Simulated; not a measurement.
Reactions of AlH₆OPSi (`[OH][AlH][SiH2]P`).

Program: an electronic-structure code. Geometries: PBE0-D4/def2-TZVP. ΔE: electronic, gas phase. CBS: MP2 limit from def2 TZ/QZ plus the TZ coupled-cluster correction, frozen cores. This one scheme is used for every species. DFT in def2-TZVPP. For Ge outer-core shells are correlated without core-valence functions, which leaves a few kJ/mol of doubt a bond. Scalar relativity is left out up to krypton. One conformer a species, not always the lowest.

| reaction | PBE0-D4 (kcal/mol) | PBE-D4 (kcal/mol) | CCSD/CBS(def2) (kcal/mol) | HF/CBS(def2) (kcal/mol) | CCSD(T)/CBS(def2) (kcal/mol) |
| --- | --- | --- | --- | --- | --- |
| `[OH][AlH][SiH2]P` + `NCS` → `NCSP` + `[OH][AlH][SiH3]` | -0.7 | -1.4 | -0.2 | -0.7 | -0.5 |
| `[OH][AlH][SiH2]P` + `CC(C)Cl` → `P[SiH2]Cl` + `C[CH](C)[AlH][OH]` | -23.5 | -22.1 | -26.0 | -26.7 | -25.5 |
| `[OH][AlH][SiH2]P` + `[CH3][GeH3]` → `[CH3][GeH2][SiH2]P` + `[OH][AlH2]` | -1.3 | -0.9 | -2.3 | -1.1 | -2.4 |
| `[OH][AlH][SiH2]P` + `[OH][AlH2]` → `[AlH2][O]P` + `[OH][AlH][SiH3]` | 10.5 | 11.5 | 7.5 | 0.2 | 8.6 |
| `[OH][AlH][SiH2]P` + `CF` → `[OH][AlH][CH2]F` + `[SiH3]P` | 9.5 | 9.5 | 7.2 | 6.1 | 7.6 |
| `[OH][AlH][SiH2]P` + `CNC` → `CN(C)P` + `[OH][AlH][SiH3]` | 11.3 | 11.7 | 9.2 | 7.2 | 9.5 |
| `[OH][AlH][SiH2]P` + `CO[SiH2]N` → `N[SiH2]OP` + `C[SiH2][AlH][OH]` | -10.8 | -9.8 | -13.9 | -15.8 | -13.3 |
| `[OH][AlH][SiH2]P` + `CCC=O` → `O=[CH][AlH][OH]` + `CC[SiH2]P` | 9.4 | 9.2 | 6.4 | 7.8 | 6.3 |
| `[OH][AlH][SiH2]P` + `CC[SiH2]O` → `CC[SiH](O)P` + `[OH][AlH][SiH3]` | 0.5 | 0.4 | 0.7 | 1.7 | 0.5 |
| `[OH][AlH][SiH2]P` + `[NH2][ZnH]` → `P[NH][ZnH]` + `[OH][AlH][SiH3]` | 10.7 | 11.7 | 8.6 | 3.4 | 9.3 |

Largest T1 diagnostic: 0.016, for `[NH2][ZnH]`.

Wall-clock times of runs on species here (5 to 14 atoms): PBE-D4/def2-TZVPP single point (26 runs), 0.7 to 17 s each; PBE0-D4/def2-TZVP vibrational analysis (23 runs), 7.5 s to 3.4 min each. They ran on 2 to 4 threads of various AMD EPYC, Arm Neoverse and Intel Xeon processors (where recorded). Some hosts were shared with other jobs. The program was a development build.
